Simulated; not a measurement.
Reactions of CH9NSSi2, SMILES `N[SiH2]CS[SiH3]`.

Isolated molecules relaxed with PBE0-D4/def2-TZVP; ΔE leaves out vibrations. CCSD(T)/CBS is the MP2 limit (def2-TZVPP, def2-QZVPP) plus CCSD(T) − MP2 in def2-TZVPP, frozen cores. This one scheme is used for every species. Functionals use def2-TZVPP. For Se outer-core shells are correlated without core-valence functions, which leaves a few kJ/mol of doubt a bond. Scalar relativity is left out up to krypton. One conformer a species, not always the lowest.

```tsv
reaction	PBE-D4 (kcal/mol)	PBE0-D4 (kcal/mol)	ωB97X-V (kcal/mol)	CCSD(T)/CBS(def2) (kcal/mol)
`N[SiH2]CS[SiH3]` + NH₃ → `NC[SiH2]N` + `[SiH3]S`	9.5	9.3	8.2	10.0
`N[SiH2]CS[SiH3]` + `O=CO` → `N[SiH2]OC=O` + `CS[SiH3]`	-20.5	-21.4	-23.7	-23.6
`N[SiH2]CS[SiH3]` + silanol → `[SiH3]OCS[SiH3]` + `N[SiH3]`	20.4	21.2	19.8	22.1
`N[SiH2]CS[SiH3]` + `N[SiH](O)O` → `N[SiH2]O[SiH](N)O` + `CS[SiH3]`	-28.4	-29.4	-31.1	-30.6
`N[SiH2]CS[SiH3]` + PH₃ → `N[SiH2]P` + `CS[SiH3]`	-5.3	-5.0	-3.8	-3.5
`N[SiH2]CS[SiH3]` + `C=N` → `C=N[SiH2]N` + `CS[SiH3]`	-10.2	-10.4	-11.2	-10.7
`N[SiH2]CS[SiH3]` + NH₃ → `N[SiH2]N` + `CS[SiH3]`	-12.7	-13.4	-14.6	-14.1
`N[SiH2]CS[SiH3]` + H₂Se → `N[SiH2]C[SeH]` + `[SiH3]S`	-2.3	-2.3	-2.4	-2.9
```

Largest T1 diagnostic: 0.016, for `O=CO`.

Wall times of runs on species here: PBE0-D4/def2-TZVP vibrational analysis (14 runs), 4.5 s to 2.4 min each. They ran on 2 to 4 threads of various AMD EPYC, Arm Neoverse and Intel Xeon processors (where recorded). Some shared hosts; development build.
